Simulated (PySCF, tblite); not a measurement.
Isomers of C7H12Si2. Calculated harmonic vibrations of the isolated species, GFN2-xTB (tblite), most abundant isotopes, no scaling. Errors from tens to a few hundred cm⁻¹ against measured bands are possible. Modes of hydrogen on silicon can be 10 to 20 % off. One conformer each.

Electronic energies: PBE0/pcSseg-1 single points on the GFN2-xTB geometries (PySCF, gas phase).

| SMILES | electronic energy, lowest = 0 (kcal/mol) |
| --- | --- |
| C#CC[C@@H]1C[SiH2]C=C1[SiH3] | 63.2 |
| C#C[Si@@]1([SiH3])CCCC1=C | 51.7 |
| [SiH3]C[SiH2]c1ccccc1 | 0.0 |

Question: How do GFN2-xTB zero-point energies change the relative energies?

Answer: 
```json
{"SMILES": "[SiH3]C[SiH2]c1ccccc1", "ZPE (kcal/mol)": "97.2", "of it from modes above 1550 cm⁻¹": "50.9", "electronic (kcal/mol)": "0.0", "with ZPE, lowest = 0 (kcal/mol)": "0.0", "lowest mode (cm⁻¹)": "5", "rings": "1"}
{"SMILES": "C#C[Si@@]1([SiH3])CCCC1=C", "ZPE (kcal/mol)": "99.3", "of it from modes above 1550 cm⁻¹": "54.2", "electronic (kcal/mol)": "51.7", "with ZPE, lowest = 0 (kcal/mol)": "53.8", "lowest mode (cm⁻¹)": "25", "rings": "1"}
{"SMILES": "C#CC[C@@H]1C[SiH2]C=C1[SiH3]", "ZPE (kcal/mol)": "96.2", "of it from modes above 1550 cm⁻¹": "52.0", "electronic (kcal/mol)": "63.2", "with ZPE, lowest = 0 (kcal/mol)": "62.3", "lowest mode (cm⁻¹)": "4i", "rings": "1"}
```

The zero-point energies span 3.1 kcal/mol, from `C#CC[C@@H]1C[SiH2]C=C1[SiH3]` to `C#C[Si@@]1([SiH3])CCCC1=C`. Slightly imaginary modes are left out of the zero-point energy: `C#CC[C@@H]1C[SiH2]C=C1[SiH3]` 4.4i cm⁻¹. The order is unchanged.

Question: And how do the electronic energies of GFN2-xTB itself compare?

Answer: `[SiH3]C[SiH2]c1ccccc1` 0.0; `C#C[Si@@]1([SiH3])CCCC1=C` 58.0; `C#CC[C@@H]1C[SiH2]C=C1[SiH3]` 44.8 kcal/mol, lowest = 0. Against the energies above, taken from the same isomer `[SiH3]C[SiH2]c1ccccc1`, the largest difference is 18.4 kcal/mol.

Wall-clock times with 21 atoms in the input: PBE0/pcSseg-1 NMR shielding in PySCF (3 runs), 47 to 54 s each. They ran on one thread of Arm Neoverse V2 or Intel Xeon Platinum 8488C. The hosts were shared with other jobs, which can slow a run.
